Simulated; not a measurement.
`OP1O[SiH2]1` + H₂ → `O1[SiH2]P1` + H₂O at 500 K and 1 bar (hydrogenolysis of a P–O bond).

Program: an electronic-structure code. Geometries: PBE0-D4/def2-TZVP. ΔE: electronic, gas phase. CCSD(T)/CBS is the MP2 limit (def2-TZVPP, def2-QZVPP) plus CCSD(T) − MP2 in def2-TZVPP, frozen cores. This one scheme is used for every species. One conformer a species, not always the lowest.

```csv
species,CCSD(T)/CBS energy (Eh),H − E (kJ/mol),S (J/(mol·K))
`OP1O[SiH2]1`,-782.17390,127.9,355.1
H₂,-1.17544,41.0,145.5
`O1[SiH2]P1`,-706.98902,107.7,316.3
H₂O,-76.37941,73.2,206.3
```

H − E and S are ideal-gas, rigid-rotor, harmonic terms from PBE0-D4/def2-TZVP, for one conformer and one mirror image of each species. The MP2-based limit puts H₂ 0.8 mEh under its directly extrapolated value; such offsets cancel only in part. 1 Eh = 2625.50 kJ/mol, R = 8.31446 J/(mol·K).

Question: By hand: ΔE, ΔH, ΔS and ΔG.

Answer: ΔE = (-706.98902) + (-76.37941) − (-782.17390) − (-1.17544) = -0.01909 Eh = -50.1 kJ/mol. Δ(H − E) = 107.7 + 73.2 − 127.9 − 41.0 = 12.0, so ΔH = -38.1 kJ/mol. ΔS = 316.3 + 206.3 − 355.1 − 145.5 = 22.0 J/(mol·K). ΔG = -38.1 − 500 × (22.0)/1000 = -49.1 kJ/mol.

Question: By hand: the equilibrium constant, and the temperature at which ΔG would vanish if ΔH and ΔS stayed fixed.

Answer: log₁₀ K = −ΔG/(RT ln 10) = 5.1. ΔH and −TΔS have one sign here, so there is no such temperature.

ΔH outweighs TΔS. A doubt of 5 kJ/mol in ΔE shifts log₁₀ K by 0.5 here. Other conformers and mirror images would add mixing entropy, several J/(mol·K) or more a flexible species. These are equilibria of isolated gas molecules and say nothing of rates. Largest T1 diagnostic: 0.018 (customary marks: 0.02 for closed shells, 0.045 for open ones).

Wall-clock times of runs on species here (2 to 7 atoms): CCSD(T)/def2-QZVPP single point (2 runs), 0.15 to 1.4 s each; PBE0-D4/def2-TZVPP single point (4 runs), 0.05 to 2.9 s each; PBE0-D4/def2-TZVP relaxation (4 runs), 0.15 to 31 s each; CCSD(T)/def2-TZVPP single point (4 runs), 0.1 to 49 s each; MP2/def2-QZVPP single point (2 runs), 8 to 16 s each; PBE0-D4/def2-TZVP vibrational analysis (4 runs), 0.15 to 87 s each. They ran on 2 threads of Arm Neoverse V1 (where recorded). Some hosts were shared, and the program was a development build.
